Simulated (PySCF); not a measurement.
The PySCF input:
```python
from pyscf import gto, scf, cc

mol = gto.Mole()
mol.atom = '''
    S    -0.006382    0.257897   -0.455835
    O    -0.012849    1.457810    0.378576
    C     1.370763   -0.798195    0.187247
    C    -1.350002   -0.827729    0.208628
    H     1.279876   -0.896771    1.263088
    H    -2.298108   -0.352210   -0.019971
    H     1.324893   -1.764772   -0.300458
    H     2.304614   -0.302248   -0.056141
    H    -1.290832   -1.793166   -0.279902
    H    -1.240103   -0.924125    1.282891
'''
mol.basis = '6-31g'
mol.charge = 0
mol.spin = 0
mol.verbose = 4
mol.build()

mf = scf.RHF(mol)
mf.kernel()

mycc = cc.CCSD(mf)
mycc.kernel()
et = mycc.ccsd_t()
print('E(CCSD(T)) = %.10f' % (mycc.e_tot + et))
mf.analyze()
```

Question: Give the nuclear repulsion energy at the level CCSD(T)/6-31G (PySCF).

Answer: 183.5175 Eh

Question: Give the number of basis functions at the level CCSD(T)/6-31G.

Answer: 52

Question: Predict the T1 diagnostic from CCSD(T)/6-31G.

Answer: 0.014

Question: Estimate the SCF-reference HOMO-LUMO gap that CCSD(T)/6-31G returns for this input.

Answer: 14.63 eV

Question: Give the SCF-reference HOMO energy at the level CCSD(T)/6-31G.

Answer: -9.76 eV
